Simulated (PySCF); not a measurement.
Isomers of C3H16Si4, one GFN2-xTB conformer each. Single-point energies are computed at PBE0/pcSseg-1 (PySCF, gas phase, no added dispersion term), electronic only.

**Question.** Rank them by PBE0/pcSseg-1 energy, lowest first (kJ/mol).
A. `[CH3:1][SiH2:2][CH2:3][SiH2:4][Si@H:5]([CH3:6])[SiH3:7]` with C1–Si2–C3–Si4 178°, Si2–C3–Si4–Si5 173°, C3–Si4–Si5–C6 42°
B. `[CH3:1][CH2:2][CH2:3][SiH2:4][SiH:5]([SiH3:6])[SiH3:7]` with C1–C2–C3–Si4 180°, C2–C3–Si4–Si5 -176°, C3–Si4–Si5–Si6 57°
C. `CC(C)[Si]([SiH3])([SiH3])[SiH3]`

**Answer.** A (0.0), B (55.4), C (69.8).

GFN2-xTB itself gives, in the same order: 20.3, 6.9, 0.0. GFN2-xTB puts CC(C)[Si]([SiH3])([SiH3])[SiH3] lowest instead; measured from each level's own lowest isomer, the values differ by up to 69.8 kJ/mol (CC(C)[Si]([SiH3])([SiH3])[SiH3]: 0.0 against 69.8).

**Question.** Which frontier levels, dipoles and rotational constants go with these structures?

**Answer.** 
| SMILES | HOMO (eV, PBE0/pcSseg-1) | LUMO (eV) | dipole (D) | A, B, C (MHz) |
| --- | --- | --- | --- | --- |
| C[SiH2]C[SiH2][Si@H](C)[SiH3] | -7.74 | -0.29 | 1.48 | 1945, 418.5, 409.3 |
| CCC[SiH2][SiH]([SiH3])[SiH3] | -7.91 | -0.31 | 1.01 | 1746, 471.2, 388.3 |
| CC(C)[Si]([SiH3])([SiH3])[SiH3] | -7.98 | -0.72 | 1.17 | 936.6, 907.5, 807.0 |

Run times: 3 timed runs behind this (PBE0/pcSseg-1 NMR shielding; inputs of 23 atoms) took 46 s to 1.7 min of wall time each, on one thread of various Arm Neoverse processors. The hosts were shared, so the times are rough.
